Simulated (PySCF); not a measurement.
Molecule: SMILES N#C[B-]1(C#N)[NH2+][BH2-][NH2+]1, C2H6B2N4.

Bonds (- single, = double, # triple, : aromatic): N1#C2, C2-B3, B3-C4, C4#N5, B3-N6, N6-B7, B7-N8, N8-B3. N6 carries H9, H10; B7 carries H11, H12; N8 carries H13, H14. Formal charges: B3 -1, N6 +1, B7 -1, N8 +1.

Frames of a GFN2-xTB Langevin trajectory at 300 K; GIAO PBE0/pcSseg-1 shieldings in PySCF 2.14, gas phase, non-relativistic; equivalent atoms averaged within each frame.

δ = σ(ref) − σ, references computed at the same level: $^{15}$N (267.73 ppm) vs NH3; $^{13}$C (186.93 ppm) and $^{1}$H (31.72 ppm) against TMS; BF3·OEt2 for $^{11}$B (100.07 ppm). The references are static minima.

Question: How do the shifts (ppm) fluctuate along the trajectory?

Answer: 
```tsv
time (fs)	N1/N5	N6/N8	C2/C4	B7	B3	H11/H12	H9/H10/H13/H14
250	350.0	34.5	130.4	-11.7	-24.0	4.30	2.16
425	348.7	35.3	127.1	-10.7	-23.0	3.69	1.49
625	337.3	33.0	126.9	-13.4	-25.1	3.59	2.86
800	340.2	34.3	129.5	-13.1	-23.3	3.69	2.68
1000	348.8	35.7	126.6	-11.7	-23.2	3.85	2.50
mean of frames	345.0	34.5	128.1	-12.1	-23.7	3.83	2.34
standard deviation	5.8	1.1	1.7	1.1	0.9	0.28	0.54
```

5 frames give an uncertainty of the mean of about the standard deviation over 2.2 at best, since frames this close in time may not be independent; classical motion lacks zero-point vibration, and the reference would need the same averaging.

Run times: 5 timed runs behind this (PBE0/pcSseg-1 NMR shielding; inputs of 14 atoms) took 47 to 53 s of wall time each (median 51 s), on one thread (processor not recorded).
